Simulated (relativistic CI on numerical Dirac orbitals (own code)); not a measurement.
Radial Dirac CI calculation of Ac: levels, rates and radial parameters.

Command:

```sh
python run_levels.py task.json out
```

Input:

```
atom Ac  Z=89  charge=0  electrons=89
nucleus A=227  rms_radius_fm=5.6697
hamiltonian dirac-coulomb  breit=on  qed=on  c_scale=1
orbitals kli  potential=per-configuration
slater_scale 0.85
correlation p86
mixing on
configurations
  [Rn] 6d 7s2
  [Rn] 6d2 7s
  [Rn] 6d 7s 7p
  [Rn] 6d2 7p
  [Rn] 7s2 7p
  [Rn] 6d3
  [Rn] 6d 7p2
  [Rn] 6d 7s 7d
  [Rn] 7s2 8p
  [Rn] 6f 7s2
  [Rn] 7s 7p2
  [Rn] 7s2 8s
  [Rn] 7s2 9s
  [Rn] 7s2 8d
  [Rn] 7s2 9p
  [Rn] 6d 7s 8s
  [Rn] 5g 7s2
  [Rn] 7s2 7d
  [Rn] 7s2 10s
  [Rn] 7s2 7f
  [Rn] 7s2 9d
  [Rn] 7s2 10p
  [Rn] 7s2 10d
  [Rn] 6d2 7d
  [Rn] 6d 7s 8p
  [Rn] 6d 7d2
  [Rn] 6d2 6f
  [Rn] 7s 7p 7d
  [Rn] 6d 7s 9s
  [Rn] 6d2 8s
  [Rn] 6d 7p 7d
end
```

Hardware: one thread of Neoverse-V2, on a shared host. Rates were computed among at most 201 levels.

(1) How large is the problem, and how long does it take?

## Answers

(1) 589 determinants at the lowest M give 589 levels; 495 SCF iterations in all; about 5.6 s of CPU and 0.16 GiB at the peak.
